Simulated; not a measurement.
Valence configurations of Rg I (all share [Rn]). Method: Dirac Kohn-Sham, PBE, spin-unpolarised, spherical densities, point nucleus; open shells are shared between the two j in proportion to 2j + 1; computed with a radial shooting solver on a logarithmic mesh with Libxc functionals. Energies are relative to 5f14 6d10 7s1; eigenvalues in eV.

| valence | E (eV) | e(5f5/2) | e(5f7/2) | e(6d3/2) | e(6d5/2) | e(7p1/2) |
|---|---|---|---|---|---|---|
| 5f14 6d10 7s1 | 0.000 | -65.369 | -59.554 | -8.135 | -5.417 | - |
| 5f14 6d9 7s1 7p1 | 6.248 | -69.400 | -63.582 | -11.399 | -8.494 | -4.080 |
| 5f14 6d9 7s1.5 7p0.5 | 2.109 | -68.256 | -62.438 | -10.339 | -7.473 | -3.423 |
| 5f13 6d9 7s2 7p1 | 65.062 | -77.619 | -71.649 | -13.668 | -10.404 | -4.446 |
| 5f12 6d10 7s1 7p2 | 139.86 | -86.290 | -80.170 | -16.855 | -13.277 | -5.704 |
| 5f14 6d9 7s2 | -1.846 | -66.975 | -61.157 | -9.132 | -6.305 | - |
| 5f13 6d10 7s1.5 7p0.5 | 61.076 | -74.566 | -68.600 | -11.396 | -8.282 | -3.439 |
| 5f14 6d9 7s0.5 7p1.5 | 10.552 | -70.464 | -64.646 | -12.370 | -9.428 | -4.671 |
| 5f10 6d10 7s1 7p4 | 317.72 | -107.98 | -101.55 | -25.786 | -21.364 | -8.737 |
| 5f13 6d10 7s1 7p1 | 65.318 | -75.744 | -69.778 | -12.498 | -9.348 | -4.119 |

A standard periodic table (an extrapolation for this element) lists [Rn] 5f14 6d10 7s1 as the ground configuration; this level of theory puts 5f14 6d9 7s2 lower, by 1.846 eV. The energies are those of spherical spin-averaged densities, not of single terms.

Run times: 10 timed runs behind this took 0.26 to 0.39 s of wall time each (median 0.29 s), on one thread (processor not recorded).
